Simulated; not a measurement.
Th2+, 88 electrons, occupied as [Rn] 5f1 6d1 (the NIST ground configuration). Method: scalar-relativistic Kohn-Sham, r2SCAN, spin-polarised, spherical densities, finite nucleus; open shells are filled with parallel spins first (spin-orbit coupling, left out, can overturn this in heavy ions); meta-GGA in the generalised Kohn-Sham scheme; Fermi nuclear charge, rms radius 5.7848 fm; computed with a radial shooting solver on a logarithmic mesh with Libxc functionals. Some entries of the table are withheld. Estimate them.

| orbital | occ. | eigenvalue (eV) | <1/r> (bohr^-1) |
|---|---|---|---|
| 1s down | 1 | -110045.3 | 117.9 |
| 1s up | 1 | -110045.3 | 117.9 |
| 2s up | 1 | -20449.45 | 27.80 |
| 2s down | 1 | -20449.42 | 27.80 |
| 2p up | 3 | -17122.39 | 23.49 |
| 2p down | 3 | -17122.38 | 23.49 |
| 3s up | 1 | -5145.856 | 10.28 |
| 3s down | 1 | -5145.759 | 10.28 |
| 3p up | 3 | -4213.320 | 9.053 |
| 3p down | 3 | -4213.219 | 9.054 |
| 3d up | 5 | -3372.499 | 8.411 |
| 3d down | 5 | -3372.414 | 8.411 |
| 4s up | 1 | -1308.409 | 4.468 |
| 4s down | 1 | -1308.347 | 4.468 |
| 4p up | 3 | -1002.332 | 3.958 |
| 4p down | 3 | -1002.288 | 3.957 |
| 4d up | 5 | -682.5217 | 3.571 |
| 4d down | 5 | -682.4688 | 3.571 |
| 4f up | 7 | -340.6890 | 3.219 |
| 4f down | 7 | -340.5915 | 3.219 |
| 5s up | 1 | -295.7251 | 1.983 |
| 5s down | 1 | -295.3791 | 1.985 |
| 5p up | 3 | -202.7975 | 1.718 |
| 5p down | 3 | -202.3185 | 1.720 |
| 5d up | 5 | -101.4353 | 1.414 |
| 5d down | 5 | -100.7978 | 1.416 |
| 6s up | 1 | -57.1713 | (1) |
| 6s down | 1 | -56.3670 | (2) |
| 6p up | 3 | -34.9884 | 0.6756 |
| 6p down | 3 | -33.9822 | 0.6801 |
| 6d up | 1 | (3) | 0.4472 |
| 5f up | 1 | (4) | 0.8113 |
| 5f down | 0 | (5) | 0.8304 |
| 6d down | 0 | (6) | 0.4581 |

Answer. 
(1) 6s up <1/r> (bohr^-1): 0.8399
(2) 6s down <1/r> (bohr^-1): 0.8414
(3) 6d up eigenvalue (eV): -13.9145
(4) 5f up eigenvalue (eV): -13.6112
(5) 5f down eigenvalue (eV): -12.4426
(6) 6d down eigenvalue (eV): -12.1623

The run behind this needed 0.28 s (wall time) on one thread (processor not recorded).
